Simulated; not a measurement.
`C[SiH2][N](C)[GeH3]`. The species carries charge 0 and has multiplicity 1.

```xyz
16

C    -0.8709   -1.0730   -1.8906
Si    0.6587   -0.4028   -1.0498
N     0.3532    0.3932    0.4463
C    -0.3541    1.6647    0.4274
Ge    0.5806   -0.3721    2.1016
H    -1.5917   -0.2753   -2.0888
H    -0.6121   -1.5338   -2.8483
H    -1.3625   -1.8276   -1.2715
H     1.6018   -1.5188   -0.7687
H     1.2977    0.5759   -1.9790
H     0.0280    2.3437    1.1983
H    -1.4351    1.5571    0.5873
H    -0.2131    2.1686   -0.5348
H     1.4291   -1.6378    1.9326
H    -0.7868   -0.7228    2.7290
H     1.2773    0.6609    3.0089
```

Task: List the harmonic frequencies (cm⁻¹, unscaled) at PBE0-D4/def2-TZVP. (An estimate is asked.)

Result: the program gave: 39, 73, 124, 139, 155, 200, 238, 269, 467, 506, 603, 625, 685, 741, 749, 832, 861, 882, 890, 924, 933, 949, 1136, 1146, 1216, 1272, 1446, 1448, 1460, 1487, 1505, 2115, 2136, 2180, 2182, 2216, 2997, 3043, 3052, 3080, 3126, 3132.

Task: Is this a minimum?

Result: Yes, all 42 modes are real.

Task: Give the ideal-gas thermochemistry at 298.15 K and 1 bar (rigid rotor, harmonic oscillator; point group C1, symmetry number 1).

Result: Zero-point energy 318.6 kJ/mol; H(298) − E = 346.1 kJ/mol; entropy 406.2 J/(mol·K), of which translation 171.3, rotation 118.8, vibration 116.1; G(298) − E = 225.0 kJ/mol. Modes under 100 cm⁻¹ are hindered rotations or soft bends, so the harmonic entropy is rough.

Task: Rotational constants (cm⁻¹)?

Result: 0.14, 0.04187, 0.03701.

Wall-clock times of runs on this molecule (16 atoms): PBE0-D4/def2-TZVP relaxation, 82 s; PBE0-D4/def2-TZVP vibrational analysis, 2.8 min. They ran on 4 threads of AMD EPYC 9R45. The hosts were shared, and the program was a development build.
